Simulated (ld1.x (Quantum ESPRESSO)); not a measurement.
cerium (Ce): PAW pseudisation with LDA (PZ), non-relativistic reference atom.

The input file (ld1.x (Quantum ESPRESSO) 7.5):

```
&input
   title='Ce', zed=58., rel=0, dft='PZ', iswitch=3,
   config='[Xe] 4f1 5d1 6s2 6p0',
   nld=3, rlderiv=4.40, eminld=-2.0, emaxld=5.0, deld=0.02
 /
 &inputp
   pseudotype=3, lpaw=.true., tm=.true., lloc=-1, rcloc=3.00,
   nlcc=.false.,
   which_augfun='BG', rmatch_augfun=1.75,
   file_pseudopw='Ce.UPF', file_wfcaegen='ae.wfc', file_wfcncgen='nc.wfc', file_beta='beta', file_chi='chi', file_wfcusgen='us.wfc'
 /
6
6S  1  0   2.00   0.00  3.35  4.05  0.0
6S  1  0   0.00   1.95  3.35  4.05  0.0
6P  2  1   0.00   0.00  3.40  4.05  0.0
6P  2  1   0.00   0.65  3.40  4.05  0.0
5D  3  2   1.00   0.00  1.75  2.25  0.0
5D  3  2   0.00   0.85  1.75  2.25  0.0
 &test
   configts(1)='5d1 6s2 6p0'
 /
```

Command:

```bash
ld1.x < Ce.in > Ce.out
```

Output (shortened: banner, matrices, multipoles, cross overlaps and the repeated all-electron block are left out):

```
[... start of the log left out ...]
     [... 1 repeated lines left out ...]
     WARNING: using Bloechl style augmentation functions is not a good idea, as analytical overlap are not implemented in pwscf: use BESSEL or GAUSS instead.
     [... 1 repeated lines left out ...]
     WARNING: using Bloechl style augmentation functions is not a good idea, as analytical overlap are not implemented in pwscf: use BESSEL or GAUSS instead.
     [... 1 repeated lines left out ...]
     WARNING: using Bloechl style augmentation functions is not a good idea, as analytical overlap are not implemented in pwscf: use BESSEL or GAUSS instead.
     [... 1 repeated lines left out ...]
     WARNING: using Bloechl style augmentation functions is not a good idea, as analytical overlap are not implemented in pwscf: use BESSEL or GAUSS instead.
     [... 1 repeated lines left out ...]
     WARNING: using Bloechl style augmentation functions is not a good idea, as analytical overlap are not implemented in pwscf: use BESSEL or GAUSS instead.
     [... 1 repeated lines left out ...]
     WARNING: using Bloechl style augmentation functions is not a good idea, as analytical overlap are not implemented in pwscf: use BESSEL or GAUSS instead.
     [... 1 repeated lines left out ...]
     WARNING: using Bloechl style augmentation functions is not a good idea, as analytical overlap are not implemented in pwscf: use BESSEL or GAUSS instead.
     [... 1 repeated lines left out ...]
     WARNING: using Bloechl style augmentation functions is not a good idea, as analytical overlap are not implemented in pwscf: use BESSEL or GAUSS instead.
     [... 1 repeated lines left out ...]
     WARNING: using Bloechl style augmentation functions is not a good idea, as analytical overlap are not implemented in pwscf: use BESSEL or GAUSS instead.
     [... 1 repeated lines left out ...]
     WARNING: using Bloechl style augmentation functions is not a good idea, as analytical overlap are not implemented in pwscf: use BESSEL or GAUSS instead.
     [... 1 repeated lines left out ...]
     WARNING: using Bloechl style augmentation functions is not a good idea, as analytical overlap are not implemented in pwscf: use BESSEL or GAUSS instead.
     [... 1 repeated lines left out ...]
     WARNING: using Bloechl style augmentation functions is not a good idea, as analytical overlap are not implemented in pwscf: use BESSEL or GAUSS instead.
     [... 1 repeated lines left out ...]
     WARNING: using Bloechl style augmentation functions is not a good idea, as analytical overlap are not implemented in pwscf: use BESSEL or GAUSS instead.
     [... 1 repeated lines left out ...]
     WARNING: using Bloechl style augmentation functions is not a good idea, as analytical overlap are not implemented in pwscf: use BESSEL or GAUSS instead.
     Gaussians generated with zeta:     9.877551

 %%%%%%%%%%%%%%%%%%%%%%%%%%%%%%%%%%%%%%%%%%%%%%%%%%%%%%%%%%%%%%%%%%%%%%%%%%%%%%
     Error in routine new_paw_hamiltonian (1):
     negative rho
 %%%%%%%%%%%%%%%%%%%%%%%%%%%%%%%%%%%%%%%%%%%%%%%%%%%%%%%%%%%%%%%%%%%%%%%%%%%%%%

     stopping ...
```

The run stopped because the spherical valence density built from the smooth waves and the augmentation charge turned negative at some radius.

The run took about 0.21 s on one core of a shared server CPU.
